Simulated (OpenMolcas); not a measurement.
**Levels of Rn³⁺ by method**

* Program: OpenMolcas
* Basis: ANO-R1 [7s6p4d2f]
* Scalar Hamiltonian: X2C, finite nucleus
* Active space: 3 electrons in 3 orbitals (6p)
* State averaging: 2S+1 = 4 odd, 1 root; 2S+1 = 2 odd, 8 roots
* Spin-orbit coupling: state interaction with AMFI integrals over the reference wave functions, term energies averaged over their components

Methods on the same reference wave functions:
A. CASSCF
B. SS-CASPT2, IPEA 0.25 Eh, imaginary shift 0.1 Eh (closed shells correlated: 5d 6s)

Energies in cm⁻¹ above 6s² 6p³ ²D°_3/2.

| Level | A | B |
| --- | --- | --- |
| 6s² 6p³ ²D°_3/2 [54 %] | 0.0 | 0.0 |
| 6s² 6p³ ²D°_5/2 | 8482 | 8070 |
| 6s² 6p³ ²P°_1/2 | 20097 | 18770 |
| 6s² 6p³ ²P°_3/2 [61 %] | 48363 | 47520 |

A puts 6s² 6p³ ⁴S°_3/2 [50 %] lowest. B puts 6s² 6p³ ⁴S°_3/2 [47 %] lowest.

The lowest spin-free term lies below A's lowest term by 0.371 hartree in B.

CASPT2 breaks the degeneracy within a term, and the mean is taken; among the terms shown or strongly mixed into the levels shown the widest spread is 100 cm-1 (6s² 6p³ ²D°, B). Spin-orbit splittings of 6p shells tend to come out small when the coupling is added on scalar orbitals. With the s shell closed, the reference lacks s² → p² mixing. The basis is small and was not contracted for so high a charge. Levels of configurations outside the active space are missing. The table leaves out levels that lie high or whose names do not pair safely across all columns.

A share in square brackets marks a mixed level and gives the weight of the term that names it, the lowest over the columns. ° marks odd parity.

Of two timed runs behind this, the shorter needed 1.9 s of wall time and the longer 5.4 s, on one thread (processor not recorded). Launch command: `OMP_NUM_THREADS=1 MOLCAS_MEM=1689 MOLCAS_PROJECT=a pymolcas a.inp > a.log`.
